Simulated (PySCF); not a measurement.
The numbers below are computed, except where a source is named.
# C2H7GeO2

C2H7GeO2 is a small molecule (built as: C site whose three back bonds go to CH3, OGeH3, OH), neutral, doublet. The structure, one conformer, was relaxed in the gas phase by PBE0-D3(BJ)/def2-SVP. No frequency run checks that it is a minimum.

SMILES: C[C](O)[O][GeH3]

```
atom   x (Å)   y (Å)   z (Å)
  C1  -0.065   0.072  -0.627
  C2  -0.269   1.293  -1.460
  O3   0.786   0.232   0.404
 Ge4   0.803  -0.995   1.733
  O5  -1.194  -0.622  -0.237
  H6  -0.860   1.068  -2.360
  H7  -0.802   2.078  -0.887
  H8   0.701   1.701  -1.774
  H9  -0.445  -0.853   2.614
 H10   2.071  -0.602   2.503
 H11   0.924  -2.401   1.123
 H12  -1.613  -1.000  -1.017
```

EPR values by unrestricted B3LYP, IGLO-III on C O, def2-TZVP-core on Ge, pcH-1 on H (-core: s and p functions uncontracted, three tight s functions added).

(1) Predict g and the largest hyperfine couplings. Where does the spin sit?

(2) How do the isotropic couplings move with BHandHLYP?

Results:

(1) g = 2.0018, 2.0029, 2.0036. The spin sits on C1 (89 %, bonded to 1 C + 2 O) by Mulliken populations.
| atom | isotope | isotropic (MHz) | dipolar, principal values (MHz) |
| --- | --- | --- | --- |
| C1 | 13C | 271.1 | -70.1, -69.2, 139.2 |
| H7 | 1H | 96.2 | -4.4, -2.8, 7.2 |
| O3 | 17O | -18.3 | -44.0, 21.0, 23.0 |
| C2 | 13C | 46.4 | -4.9, -3.5, 8.3 |
| O5 | 17O | -9.4 | -38.9, 18.8, 20.1 |
| H12 | 1H | 9.8 | -12.2, -7.8, 19.9 |

(2) C1 271.1 to 314.1 MHz, H7 96.2 to 98.5 MHz, O3 -18.3 to -25.3 MHz, C2 46.4 to 36.4 MHz.

Hyperfine couplings lack scalar relativity, which matters from Cu on.

Of two timed runs behind this (inputs of 12 atoms), the shorter needed 1.8 min of wall time and the longer 2 min, on one thread of Arm Neoverse V2. The hosts were shared, so the times are rough.
